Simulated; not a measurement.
A nudged elastic band was laid between two geometries of BCl2H2N + H4Si (11 atoms, charge 0, multiplicity 1).

These are results of an electronic-structure code, RKS PBE-D4/6-31G*, not measurements.

| Property | Result |
| --- | --- |
| movable images | 5 |
| climbing image | yes |
| spring | 5.0 eV/Å² |
| optimiser | quadratic models (default) |
| start path | through a guess of the saddle point |
| force threshold | 0.05 eV/Å |
| iteration limit | 60 |
| end points | relaxed |

Initial state:

```xyz
11
Properties=species:S:1:pos:R:3
B 0.306 -0.540 0.295
N 0.227 -1.196 1.526
H -0.646 -1.575 1.888
H 1.033 -1.314 2.135
Cl 1.858 0.115 -0.272
Cl -1.153 -0.359 -0.710
Si -1.003 3.080 1.018
H -2.462 2.902 0.729
H -0.801 4.367 1.760
H -0.229 3.112 -0.262
H -0.523 1.945 1.871
```

Final state:

```xyz
11
Properties=species:S:1:pos:R:3
B 0.043 0.598 0.369
N -0.059 -0.220 1.786
H -1.043 -0.384 2.049
H 0.404 -1.140 1.686
Cl 1.875 0.736 0.083
Cl -0.818 -0.523 -0.839
Si -0.864 2.421 0.532
H -2.324 2.296 0.895
H -0.240 3.265 1.618
H -0.779 3.194 -0.750
H 0.411 0.294 2.547
```

**Question.** Which bonds break or form, and what moves?

**Answer.** Bonds broken: Si7–H11. Bonds formed: B1–Si7, N2–H11. BCl2H2N + H4Si becomes BCl2H6NSi.

**Question.** Give the energies along the band, and the barrier.

**Answer.** The run converged. The highest image is number 3 of 0 to 6, 188.3 kJ/mol above the first end and 172.5 kJ/mol above the last; the last end lies 15.8 kJ/mol above the first. Neighbouring images differ by up to 1.9 eV, so the band resolves the path poorly. A vibrational analysis at the climbing image gives one clearly imaginary mode, 1262i cm⁻¹: a first-order saddle point. The orbitals stay closed-shell, which can raise the energy where a bond breaks towards radicals; this wasn't checked here.

| image | path coordinate (Å) | energy (kJ/mol) | Si7–H11 (Å) | B1–Si7 (Å) | N2–H11 (Å) |
| --- | --- | --- | --- | --- | --- |
| 0 | 0.00 | 0.0 | 1.50 | 3.92 | 3.25 |
| 1 | 1.86 | 0.6 | 1.50 | 4.00 | 3.42 |
| 2 | 3.72 | 2.1 | 1.50 | 3.69 | 2.78 |
| 3 | 5.57 | 188.3 | 1.84 | 2.31 | 1.39 |
| 4 | 8.59 | 21.5 | 3.17 | 2.06 | 1.03 |
| 5 | 11.60 | 19.6 | 3.13 | 2.05 | 1.03 |
| 6 | 14.61 | 15.8 | 3.20 | 2.04 | 1.03 |

**Question.** What is the geometry of the highest image?

**Answer.** 
```xyz
11
Properties=species:S:1:pos:R:3
B -0.230 0.238 0.419
N 0.292 -0.341 1.761
H -0.296 -1.024 2.243
H 1.295 -0.521 1.835
Cl 1.069 0.388 -0.850
Cl -1.844 -0.457 -0.065
Si -0.776 2.454 0.771
H -1.231 2.727 -0.626
H -1.911 2.720 1.720
H 0.367 3.369 1.108
H -0.129 0.984 1.661
```

The band took 26 iterations and about 4 core-minutes.

The run took 2.2 min on 2 threads of Intel(R) Xeon(R) 6975P-C (Granite Rapids), with other jobs on the host, peak memory 0.17 GiB.
